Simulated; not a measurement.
Results of a calculation; reference values are marked as such.
The ytterbium ion Yb3+, configuration [Xe] 4f13.

Code: a radial shooting solver on a logarithmic mesh with Libxc functionals. Model: scalar-relativistic Kohn-Sham, PBE, spin-polarised, spherical densities, point nucleus; open shells are filled with parallel spins first (spin-orbit coupling, left out, can overturn this in heavy ions).

Energy parts (eV):
total: -382541.62
kinetic: 416950.25
electron-nucleus: -939513.22
Hartree: 147959.98
exchange-correlation: -7938.63

Orbitals (lengths in bohr, moments of r in powers of bohr; r(max) is where P^2 peaks):
orbital  occ.  eigenvalue (eV)   r(max)
1s up       1        -61279.22  0.01237
1s down     1        -61279.22  0.01237
2s up       1        -10410.28  0.07057
2s down     1        -10410.27  0.07057
2p up       3        -9177.998  0.05756
2p down     3        -9177.989  0.05756
3s up       1        -2373.428   0.1994
3s down     1        -2372.955   0.1994
3p up       3        -2002.041   0.1966
3p down     3        -2001.568   0.1966
3d up       5        -1550.139   0.1603
3d down     5        -1549.778   0.1603
4s up       1        -494.7599   0.4550
4s down     1        -493.8061   0.4550
4p up       3        -372.7690   0.4761
4p down     3        -371.8343   0.4761
4d up       5        -212.2635   0.4906
4d down     5        -211.3477   0.4906
4f up       7         -36.3937   0.4803
4f down     6         -35.5711   0.4807
5s up       1         -85.9764    1.061
5s down     1         -85.5555    1.063
5p up       3         -57.2484    1.210
5p down     3         -56.9490    1.213
5d up       0         -25.1194    1.666
5d down     0         -25.0003    1.672
6s up       0         -24.2720    2.655
6s down     0         -24.2152    2.661
6p down     0         -17.9962    3.184

The highest occupied level is 4f down at -35.571 eV. Summed over all electrons, <r^2> = 32.34 bohr^2, which gives a Langevin (diamagnetic) susceptibility term of -25.6 x 10^-6 cm^3/mol. For comparison, the ionisation energy in NIST's Atomic Spectra Database is 43.61 eV (semi-empirical). In exact Kohn-Sham theory the highest level is minus the ionisation energy, but local and semilocal functionals leave it too shallow, through self-interaction and a potential that decays too fast; potentials with the right tail come closer. Spin moment in Bohr magnetons: 1. The density falls to 0.001 e/bohr^3 at r = 3.08 bohr.

Timing: the run behind this took 0.44 s (wall time) on one thread (processor not recorded).
